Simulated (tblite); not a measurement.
All values are computed: GFN2-xTB (tblite) harmonic vibrations without scaling, gas phase. This tight-binding method is rough: wavenumbers can miss measured ones by several per cent, in bad cases by 10 to 20. Modes of hydrogen on silicon can be 10 to 20 % off. One conformer each. Open shells enter through the occupations alone, without spin polarisation, and single modes of such species can be off by tens of per cent. Thermal functions are those of the rigid rotor and harmonic oscillator, without mixing of conformers.

**Question.** Order these by their zero-point energy, highest first (kJ/mol).
A. `C#CP(CCC)C(C)C`
B. `CC(C)(C)P1C=CCC1`
C. `N[SiH]C(N)=O` [radical]
D. `Fc1cccc2cc3cc4ccccc4cc3cc12`
E. `C=C/C=C(/C=C)CCC`

**Answer.** D (590.0), B (546.3), A (538.5), E (525.1), C (176.0).

```tsv
SMILES	atoms	mass (u)	symmetry number	modes under 300 cm⁻¹	ZPE (kJ/mol)	S translation (J/(mol K))	S rotation	S vibration	S spin	S	Cp
Fc1cccc2cc3cc4ccccc4cc3cc12	30	246.08	1	9	590.0	177.5	139.5	166.7	0.0	483.7	250.5
CC(C)(C)P1C=CCC1	24	142.09	1	9	546.3	170.7	122.3	126.7	0.0	419.7	183.3
C#CP(CCC)C(C)C	24	142.09	1	11	538.5	170.7	126.0	173.5	0.0	470.2	198.9
C=C/C=C(/C=C)CCC	23	122.11	1	8	525.1	168.8	124.9	135.8	0.0	429.4	174.3
N[SiH]C(N)=O	10	89.02	1	5	176.0	164.8	110.3	72.3	5.8	353.1	113.9
```

Entropies and Cp are for 298.15 K and 1 bar.

Run times: 4 of the runs behind this (GFN2-xTB harmonic vibrations; inputs of 10 to 30 atoms) needed 0.18 to 2.5 s of wall time each, on one thread of various Arm Neoverse processors. The hosts were shared with other jobs, which can slow a run.
